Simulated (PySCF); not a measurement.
# Cost of excited-state runs on SMILES C=C(C)C=C1CC=CC1, C9H12

Molfile (atoms numbered from 1):
```
C9H12
     RDKit          3D

 21 21  0  0  0  0  0  0  0  0999 V2000
   -3.0504    0.0298   -0.9391 C   0  0  0  0  0  0  0  0  0  0  0  0
   -1.9183    0.1482   -0.2418 C   0  0  0  0  0  0  0  0  0  0  0  0
   -1.9531    0.6497    1.1712 C   0  0  0  0  0  0  0  0  0  0  0  0
   -0.6585   -0.2168   -0.8696 C   0  0  0  0  0  0  0  0  0  0  0  0
    0.5923   -0.1963   -0.4020 C   0  0  0  0  0  0  0  0  0  0  0  0
    1.7665   -0.6331   -1.2493 C   0  0  0  0  0  0  0  0  0  0  0  0
    2.9475   -0.4505   -0.3488 C   0  0  0  0  0  0  0  0  0  0  0  0
    2.5950    0.0109    0.8380 C   0  0  0  0  0  0  0  0  0  0  0  0
    1.1150    0.2210    0.9479 C   0  0  0  0  0  0  0  0  0  0  0  0
   -4.0071    0.2862   -0.5169 H   0  0  0  0  0  0  0  0  0  0  0  0
   -3.0599   -0.3272   -1.9551 H   0  0  0  0  0  0  0  0  0  0  0  0
   -1.5541   -0.0962    1.8552 H   0  0  0  0  0  0  0  0  0  0  0  0
   -1.3628    1.5576    1.2731 H   0  0  0  0  0  0  0  0  0  0  0  0
   -2.9768    0.8709    1.4634 H   0  0  0  0  0  0  0  0  0  0  0  0
   -0.7796   -0.5628   -1.8907 H   0  0  0  0  0  0  0  0  0  0  0  0
    1.6627   -1.6745   -1.5696 H   0  0  0  0  0  0  0  0  0  0  0  0
    1.8542   -0.0267   -2.1561 H   0  0  0  0  0  0  0  0  0  0  0  0
    3.9471   -0.6818   -0.6746 H   0  0  0  0  0  0  0  0  0  0  0  0
    3.2529    0.2270    1.6625 H   0  0  0  0  0  0  0  0  0  0  0  0
    0.8846    1.2663    1.1704 H   0  0  0  0  0  0  0  0  0  0  0  0
    0.6936   -0.3844    1.7548 H   0  0  0  0  0  0  0  0  0  0  0  0
  1  2  2  0
  2  3  1  0
  2  4  1  0
  4  5  2  3
  5  6  1  0
  6  7  1  0
  7  8  2  0
  8  9  1  0
  9  5  1  0
  1 10  1  0
  1 11  1  0
  3 12  1  0
  3 13  1  0
  3 14  1  0
  4 15  1  0
  6 16  1  0
  6 17  1  0
  7 18  1  0
  8 19  1  0
  9 20  1  0
  9 21  1  0
M  END
```

PySCF with density fitting, on 1 thread of an AMD EPYC 9R45 96-Core, shared host. Command: `OMP_NUM_THREADS=1 python excited_run.py task.json out`

(1) How long does each of these runs take, and how much memory?
- magnetisability and related constants, B3LYP/pcSseg-1; writes grids
- magnetisability and related constants, B97-2/pcSseg-1; IEF-PCM dimethylsulfoxide

Answers

(1) 
```
                                  run           level  basis functions  wall time  peak memory (GiB)
magnetisability and related constants  B3LYP/pcSseg-1              213       29 s                  1
magnetisability and related constants  B97-2/pcSseg-1              213       26 s                1.1
```
Times from a shared host are rough.
